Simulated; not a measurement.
Species: Ni4+. Configuration: [Ne] 3s2 3p5 3d7 (not the ground configuration).

Method: scalar-relativistic Kohn-Sham, LDA (Slater exchange, Perdew-Wang correlation), spin-polarised, spherical densities, finite nucleus; open shells are filled with parallel spins first; Fermi nuclear charge, rms radius 3.7757 fm; computed with a radial shooting solver on a logarithmic mesh with Libxc functionals.

Energy parts (hartree):
| part | energy |
|---|---|
| total | -1511.36393 |
| kinetic | 1531.86853 |
| electron-nucleus | -3574.45017 |
| Hartree | 590.09798 |
| exchange-correlation | -58.88027 |

Orbitals (lengths in bohr, moments of r in powers of bohr; <r^-3> diverges for s and p1/2; r(90%) holds 90 % of the orbital's charge):
\begin{tabular}{lrrrrr}
orbital & occ. & eigenvalue (hartree) & r(90%) & <r> & <r^-3> \\ \hline
1s up & 1 & -303.7109 & 0.0968 & 0.05417 & - \\
1s down & 1 & -303.6874 & 0.0968 & 0.05417 & - \\
2s up & 1 & -38.48291 & 0.380 & 0.2455 & - \\
2s down & 1 & -38.38501 & 0.380 & 0.2451 & - \\
2p up & 3 & -33.50433 & 0.353 & 0.2155 & 623.6 \\
2p down & 3 & -33.41891 & 0.352 & 0.2152 & 625.1 \\
3s up & 1 & -6.45586 & 1.09 & 0.7276 & - \\
3s down & 1 & -6.25660 & 1.09 & 0.7316 & - \\
3p up & 3 & -4.99456 & 1.15 & 0.7544 & 84.68 \\
3p down & 2 & -4.80052 & 1.17 & 0.7608 & 83.11 \\
3d up & 5 & -2.62884 & 1.37 & 0.8282 & 8.758 \\
3d down & 2 & -2.44798 & 1.42 & 0.8503 & 8.469 \\
\end{tabular}

The highest occupied level is 3d down at -66.613 eV. The electron density at the nucleus is 1.968e+04 e/bohr^3 (large components only). The spin density at the nucleus is -1.083 e/bohr^3 (1s -0.762, 2s -2.145, 3s 1.824). Summed over all electrons, <r^2> = 11.13 bohr^2, which gives a Langevin (diamagnetic) susceptibility term of -8.81 x 10^-6 cm^3/mol. The density falls to 0.001 e/bohr^3 at r = 2.47 bohr.

Time and hardware: the calculation behind this needed 0.17 s of wall time on one thread of Arm Neoverse N1. The host was shared with other jobs, which can slow a run.
